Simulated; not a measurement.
`CB(S)S` + `CO[Si](F)(F)F` → `COB(S)S` + `C[Si](F)(F)F`  (redistribution)

Computed with an electronic-structure code on PBE0-D4/def2-TZVP structures; ΔE is electronic, products minus reactants. CCSD(T)/CBS adds triple-zeta CCSD(T) − MP2 to the extrapolated MP2 energy (def2 sets, frozen cores). This one scheme is used for every species. DFT in def2-TZVPP. B3LYP here is the variant with VWN-RPA as its local correlation; programs differ in this. One conformer a species, not always the lowest.

```tsv
level	ΔE (eV)
B3LYP	-0.14
MP2/def2-QZVPP	-0.11
```

(1) What does CCSD(T)/CBS give? (An estimate is asked.)

Largest T1 diagnostic among the species: 0.013.

Answers

(1) The calculation gave: -0.11 eV. The listed levels differ from it by -0.03, 0.00 eV.

From PBE to PBE0 (25 % exact exchange), in def2-TZVPP and without D4, ΔE moves by +0.05 eV. In def2-TZVPP, CCSD(T) changes the Hartree–Fock value by −0.11 eV (the triples alone add −0.02 eV) and MP2 changes it by −0.11 eV.

CCSD(T)/CBS has its own doubt, a few kJ/mol and more with outer-core shells, so smaller differences from it don't rank the levels.

Wall times of runs on species here (8 to 10 atoms): PBE0-D4/def2-TZVPP single point (4 runs), 1.9 to 4.1 s each; PBE0-D4/def2-TZVP vibrational analysis (2 runs), 71 to 98 s each. They ran on 2 to 4 threads of AMD EPYC 7R13 or Intel Xeon Platinum 8488C (where recorded). Some hosts were shared with other jobs. The program was a development build.
